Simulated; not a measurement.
Reaction (formal hydrolysis of the In–Br bond): `C[O][In]([F])[Br]` + H₂O → `C[O][In]([OH])[F]` + HBr

Gas-phase electronic energies from the program, PBE0-D4/def2-TZVP geometries. CBS: MP2 limit from def2 TZ/QZ plus the TZ coupled-cluster correction, frozen cores. This one scheme is used for every species. Functionals use def2-TZVPP. Elements past krypton have def2 core potentials. For Br, In outer-core shells are correlated without core-valence functions, which leaves a few kJ/mol of doubt a bond. Scalar relativity is left out up to krypton. One conformer a species, not always the lowest.

| level | ΔE (kJ/mol) |
| --- | --- |
| BHLYP | 115.6 |
| CAM-B3LYP | 104.0 |
| HF/def2-QZVPP | 124.9 |
| MP2/def2-QZVPP | 111.0 |

(1) What does CCSD(T)/CBS give? (Best estimate.)

Largest T1 diagnostic among the species: 0.017.

Results:

(1) Computed: +111.0 kJ/mol. The listed levels differ from it by 4.6, -7.0, 13.9, 0.0 kJ/mol.

Leaving LDA and LC-ωPBE aside and taking each functional with its dispersion term where it has one, the values, not all of them listed here, spread over 20.3 kJ/mol, from BLYP-D4 to BHLYP-D4. From PBE to PBE0 (25 % exact exchange), in def2-TZVPP and without D4, ΔE moves by +10.1 kJ/mol.

CCSD(T)/CBS has its own doubt, a few kJ/mol and more with outer-core shells, so smaller differences from it don't rank the levels.

Wall-clock times of runs on species here (2 to 9 atoms): BLYP-D4/def2-TZVPP single point (4 runs), 0.2 to 2.6 s each; CCSD(T)/def2-TZVPP single point (4 runs), 0.3 s to 5.4 min each. They ran on 2 to 4 threads of AMD EPYC 7R13 or Arm Neoverse V1 (where recorded). Some hosts were shared, so the times are rough. The program was a development build.
